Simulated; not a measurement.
Reactions of `C[Si]N([SiH3])[SiH3]`.

Isolated molecules relaxed with PBE0-D4/def2-TZVP; ΔE leaves out vibrations. CCSD(T)/CBS adds triple-zeta CCSD(T) − MP2 to the extrapolated MP2 energy (def2 sets, frozen cores). This one scheme is used for every species. Triplets are unrestricted, without spin–orbit coupling. def2 core potentials past Kr. For Br, Sn outer-core shells are correlated without core-valence functions, which leaves a few kJ/mol of doubt a bond. Scalar relativity is left out up to krypton. One conformer a species, not always the lowest.

Q: Order these by ΔE at CCSD(T)/CBS, lowest first. (An estimate is asked.)
A. `C[Si]N([SiH3])[SiH3]` → `[CH2]` (triplet) + `[SiH]N([SiH3])[SiH3]`
B. `C[Si]N([SiH3])[SiH3]` + H–F → `F[Si]N([SiH3])[SiH3]` + CH₄
C. `C[Si]N([SiH3])[SiH3]` + HBr → `[SiH3]N([SiH3])[Si]Br` + CH₄
D. `C[Si]N([SiH3])[SiH3]` + H₂S → `[SiH3]N([SiH3])[Si]S` + CH₄
E. `C[Si]N([SiH3])[SiH3]` + `FC[S][SnH3]` → `F[Si]N([SiH3])[SiH3]` + `CC[S][SnH3]`
F. `C[Si]N([SiH3])[SiH3]` + H₂ → `C[SiH]` + `[SiH3]N[SiH3]`
G. `C[Si]N([SiH3])[SiH3]` + NH₃ → `C[Si]N` + `[SiH3]N[SiH3]`
H. `C[Si]N([SiH3])[SiH3]` + H₂O → `C[Si]O` + `[SiH3]N[SiH3]`

A: E (-2.42 eV), B (-1.97 eV), C (-1.62 eV), D (-1.09 eV), H (-0.21 eV), G (-0.03 eV), F (+1.05 eV), A (+4.93 eV).

Largest T1 diagnostic: 0.014, for `[SiH3]N([SiH3])[Si]S`.

Wall times of runs on species here: PBE0-D4/def2-TZVP vibrational analysis (17 runs), 0.15 s to 7.4 min each. They ran on 2 to 4 threads of various AMD EPYC, Arm Neoverse and Intel Xeon processors (where recorded), plus one NVIDIA H100 GPU for 2 of the runs. Some shared hosts and GPUs; development build.
